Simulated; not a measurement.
All-electron atom: the strontium ion Sr21+ in [Ne] 3s1.75 3p5 3d0.25 (fractional occupations, a model configuration). Calculated with a radial shooting solver on a logarithmic mesh with Libxc functionals: scalar-relativistic Kohn-Sham, Wu-Cohen GGA, spin-polarised, spherical densities, finite nucleus; open shells are filled with parallel spins first (spin-orbit coupling, left out, can overturn this in heavy ions); Fermi nuclear charge, rms radius 4.224 fm.

Local quantities along the radius. ELF = 1/(1 + alpha^2) is the electron localisation function; alpha = (tau - tau_W)/tau_unif compares the Pauli kinetic energy density with that of the uniform gas (summed over spins). tau is taken from the large components.

```
   r/bohr * ELF (the largest magnitude, 1, reaches the edge; | marks zero)
 0.001487 |                                                      *
 0.001676 |                                                      *
  0.00189 |                                                      *
 0.002131 |                                                      *
 0.002403 |                                                      *
 0.002731 |                                                      *
 0.003079 |                                                      *
 0.003472 |                                                      *
 0.003914 |                                                      *
 0.004413 |                                                      *
 0.004976 |                                                      *
  0.00561 |                                                      *
 0.006326 |                                                      *
 0.007132 |                                                      *
 0.008042 |                                                      *
  0.00914 |                                                      *
  0.01031 |                                                      *
  0.01162 |                                                      *
   0.0131 |                                                      *
  0.01477 |                                                      *
  0.01665 |                                                      *
  0.01878 |                                                     *
  0.02117 |                                                     *
  0.02387 |                                                    *
  0.02691 |                                                   *
  0.03035 |                                                *
  0.03449 |                                           *
  0.03889 |                                   *
  0.04384 |                           *
  0.04943 |                    *
  0.05574 |                 *
  0.06284 |                *
  0.07085 |                   *
  0.07989 |                         *
  0.09007 |                                *
   0.1016 |                                      *
   0.1154 |                                           *
   0.1301 |                                            *
   0.1467 |                                            *
   0.1654 |                                         *
   0.1865 |                                *
   0.2103 |                  *
   0.2371 |         *
   0.2674 |        *
   0.3015 |              *
   0.3399 |                             *
   0.3832 |                                         *
   0.4356 |                                              *
   0.4911 |                                               *
   0.5537 |                                             *
   0.6243 |                                         *
   0.7039 |                                *
   0.7936 |                   *
   0.8948 |      *
    1.009 | *
    1.138 *
    1.283 *
    1.458 *
```

On this mesh the ELF has minima near r = 0.063, 0.27 bohr, which separate the shells, and maxima near 0.13 (0.83), 0.49 (0.87).

Time and hardware: the run behind this took 0.18 s (wall time) on one thread (processor not recorded).
